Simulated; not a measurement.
Task: Species: U XIV. Configuration: [Xe] 4f14 5d10 6s1. Method: Dirac Kohn-Sham, PBE, spin-unpolarised, spherical densities, point nucleus; computed with a radial shooting solver on a logarithmic mesh with Libxc functionals. Some entries of the table are withheld. Estimate them.

| orbital | occ. | eigenvalue (eV) | <1/r> (bohr^-1) |
|---|---|---|---|
| 1s1/2 | 2 | -116044.8 | 123.1 |
| 2s1/2 | 2 | -21840.25 | 31.09 |
| 2p1/2 | 2 | -21061.26 | (1) |
| 2p3/2 | 4 | -17231.23 | (2) |
| 3s1/2 | 2 | -5667.827 | 11.30 |
| 3p1/2 | 2 | -5315.123 | (3) |
| 3p3/2 | 4 | -4432.476 | (4) |
| 3d3/2 | 4 | -3876.555 | 8.934 |
| 3d5/2 | 6 | -3697.604 | 8.498 |
| 4s1/2 | 2 | -1596.887 | 4.845 |
| 4p1/2 | 2 | -1438.213 | 4.729 |
| 4p3/2 | 4 | -1207.726 | 3.987 |
| 4d3/2 | 4 | -955.7834 | 3.807 |
| 4d5/2 | 6 | -913.3724 | 3.655 |
| 4f5/2 | 6 | -582.5193 | 3.390 |
| 4f7/2 | 8 | -571.4392 | 3.333 |
| 5s1/2 | 2 | -509.6393 | 2.164 |
| 5p1/2 | 2 | -447.6135 | 2.055 |
| 5p3/2 | 4 | -391.5506 | 1.789 |
| 5d3/2 | 4 | -299.3629 | 1.594 |
| 5d5/2 | 6 | -290.5433 | 1.542 |
| 6s1/2 | 1 | -222.7376 | 1.061 |

Result: 
(1) 2p1/2 <1/r> (bohr^-1): 30.97
(2) 2p3/2 <1/r> (bohr^-1): 22.79
(3) 3p1/2 <1/r> (bohr^-1): 11.19
(4) 3p3/2 <1/r> (bohr^-1): 9.031

Run time: the calculation behind this took 0.23 s of wall time on one thread (processor not recorded).
